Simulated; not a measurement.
Task: Coulomb parameter of the 3d shell of the nickel ion Ni3+ in the model configuration [Ar] 3d5 4p2, as a second difference U = [E(n + 0.5) + E(n - 0.5) - 2 E(n)] / (0.5)^2 with all orbitals relaxed. "Bare": the charge of the atom changes with n. "Screened": the 4p shell takes up the change at fixed total charge, which measures U(3d,3d) + U(4p,4p) - 2 U(3d,4p). All-electron calculation, scalar-relativistic Kohn-Sham, r2SCAN, spin-unpolarised, spherical densities, finite nucleus; meta-GGA in the generalised Kohn-Sham scheme; Fermi nuclear charge, rms radius 3.7757 fm. Program: a radial shooting solver on a logarithmic mesh with Libxc functionals. Estimate both.

Result: U(bare) = 22.080 eV, U(screened by 4p) = 7.181 eV, against the Slater integral F0(3d,3d) = 30.822 eV with frozen orbitals.

Time and hardware: 5 timed runs behind this took 0.06 s of wall time each, on one thread (processor not recorded).
